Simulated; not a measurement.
A set of 12 reactions (ligand exchange), with CCSD(T)/CBS values in kJ/mol:

```csv
reaction,ΔE
`O[Si]([SiH3])(Cl)Cl` + `[OH][SbH2]` → `[SiH3][O][SbH2]` + `O[SiH](Cl)Cl`,-100.2
`CC(C)BN` + `N=CO` → `N=COBN` + `CCC`,-110.6
`[OH][Ti]([Cl])([Cl])[Cl]` + `C[SeH]` → `C[Se][Ti]([Cl])([Cl])[Cl]` + H₂O,7.5
`BCC#C` + `[SiH3][SiH2][SeH]` → `B[Se][SiH2][SiH3]` + `C#CC`,-91.6
`O[SiH](Cl)C1=CN1` + H₂S → `O[SiH](S)Cl` + `C1=CN1`,-25.4
`C[SiH2][Al]1[CH2][SiH2]1` + `[CH3][AlH][OH]` → `[CH3][AlH][O][SiH2]C` + `[CH2]1[AlH][SiH2]1`,-101.2
`CO[Si]C` + HBr → `CO[Si]Br` + CH₄,-165.3
`CBO[SiH](N)F` + `[OH][SnH3]` → `N[SiH](F)[O][SnH3]` + `CBO`,-33.9
`[SiH3][Se]BCl` + NH₃ → `NB[Se][SiH3]` + HCl,-31.7
`[OH][Al]([F])[Cl]` + `BO` → `B[O][Al]([OH])[F]` + HCl,28.9
`O[SiH2][SiH]([SiH3])Cl` + `OCF` → `O[SiH2]OCF` + `[SiH3][SiH2]Cl`,-106.0
`O[SiH2][SiH]([SiH3])Cl` + HCl → `O[SiH2][SiH](Cl)Cl` + SiH₄,-93.2
```

Calculated with an electronic-structure code (gas phase, PBE0-D4/def2-TZVP geometries, no zero-point term in ΔE). CCSD(T)/CBS is the MP2 limit (def2-TZVPP, def2-QZVPP) plus CCSD(T) − MP2 in def2-TZVPP, frozen cores. This one scheme is used for every species. DFT in def2-TZVPP. B3LYP here is the variant with VWN-RPA as its local correlation; programs differ in this. def2 core potentials past Kr. For Br, Sb, Se, Sn, Ti outer-core shells are correlated without core-valence functions, which leaves a few kJ/mol of doubt a bond. Scalar relativity is left out up to krypton. Each species was taken in one conformer, which may not be the lowest.

Problem. Give the mean, mean absolute and largest difference (level minus CCSD(T)/CBS, kJ/mol) for: PBE-D4, r2SCAN-D4, ωB97X-V, ωB97M-V, B2PLYP, PBE, r2SCAN, PBE0, B3LYP, MP2/def2-TZVPP, CCSD/def2-TZVPP, CCSD(T)/def2-TZVPP, HF/CBS(def2), CCSD/CBS(def2). (Best estimate.)

Solution. Computed: 
```tsv
level	mean	mean absolute	largest
PBE-D4	9.4	10.3	28.7
r2SCAN-D4	2.8	3.9	14.0
ωB97X-V	3.4	4.6	31.2
ωB97M-V	0.8	4.9	24.3
B2PLYP	-1.4	4.2	7.2
PBE	9.9	10.7	29.1
r2SCAN	2.8	4.0	16.3
PBE0	7.0	8.1	18.7
B3LYP	1.7	5.8	28.1
MP2/def2-TZVPP	-3.8	4.8	-14.5
CCSD/def2-TZVPP	1.0	5.0	22.5
CCSD(T)/def2-TZVPP	1.0	2.6	8.5
HF/CBS(def2)	-5.4	18.5	52.0
CCSD/CBS(def2)	0.0	3.3	14.1
```

The largest T1 diagnostic in the set is 0.025, for `C[Se][Ti]([Cl])([Cl])[Cl]` (customary mark 0.02).

CCSD(T)/CBS is a level of theory with its own doubt, and the functionals carry their triple-zeta basis error, so these figures describe this set and don't rank the functionals.

Wall-clock times of runs on species here (2 to 15 atoms): PBE-D4/def2-TZVPP single point (45 runs), 0.2 to 17 s each on 2 to 4 threads, plus one NVIDIA H100 GPU for 2 of the runs; B97M-V/def2-TZVPP single point (36 runs), 0.55 to 18 s each on 2 to 4 threads, plus one NVIDIA H100 GPU for one of the runs; MP2/def2-QZVPP single point (32 runs), 3.9 to 49 s each on 2 to 4 threads, plus one NVIDIA H100 GPU for 3 of the runs; PBE0-D4/def2-TZVP vibrational analysis (35 runs), 0.8 s to 3.7 min each on 2 to 4 threads, plus one NVIDIA H100 GPU for one of the runs. They ran on various AMD EPYC, Arm Neoverse and Intel Xeon processors (where recorded). Some hosts and some GPUs were shared with other jobs. The program was a development build.
